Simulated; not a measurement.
Frontier orbitals of CH$_{5}$BOS (`CSBO`).

| atom | x (Å) | y (Å) | z (Å) |
| --- | --- | --- | --- |
| C1 | 0.786 | -0.883 | 1.138 |
| S2 | -0.717 | -0.939 | 0.132 |
| B3 | -0.603 | 0.582 | -0.809 |
| O4 | -1.598 | 0.861 | -1.687 |
| H5 | 1.348 | 0.025 | 0.923 |
| H6 | 0.514 | -0.900 | 2.192 |
| H7 | 1.402 | -1.752 | 0.913 |
| H8 | 0.334 | 1.317 | -0.651 |
| H9 | -1.465 | 1.690 | -2.151 |

Total charge 0; spin multiplicity 1. Geometry: relaxed with PBE0-D4/def2-TZVP. It is one conformer, not always the lowest. Basis def2-TZVPP, the Gaussian-basis code of the program.

```
functional  HOMO (eV)  LUMO (eV)  gap (eV)
       PBE      -5.93      -0.86      5.07
    revPBE      -5.88      -0.76      5.12
      BLYP      -5.77      -0.71      5.06
    B97M-V      -6.27      -0.55      5.72
      PBE0      -7.12       0.07      7.19
   r2SCANh      -6.62      -0.21      6.41
 CAM-B3LYP      -8.41       1.14      9.55
   ωB97X-V      -9.43       2.20     11.63
   ωB97M-V      -9.28       1.97     11.25
```

A quarter of exact exchange (PBE0) shifts PBE's HOMO by −1.18 eV and its LUMO by +0.93 eV; full exchange at long range (ωB97M-V) shifts them by −3.35 and +2.83 eV. The gap opens from 5.07 to 11.26 eV, since occupied levels lose self-interaction and empty ones feel all the electrons. A positive LUMO is unbound and depends on the basis.

Wall times of runs on this molecule (9 atoms): PBE0-D4/def2-TZVPP single point, 2.4 s; wB97X-V/def2-TZVPP single point, 7 s; B97M-V/def2-TZVPP single point, 9 s; wB97M-V/def2-TZVPP single point, 10 s; PBE0-D4/def2-TZVP relaxation, 72 s; PBE0-D4/def2-TZVP vibrational analysis, 1.7 min. They ran on 2 threads of Arm Neoverse V2. The hosts were shared, so the times are rough. The program was a development build.
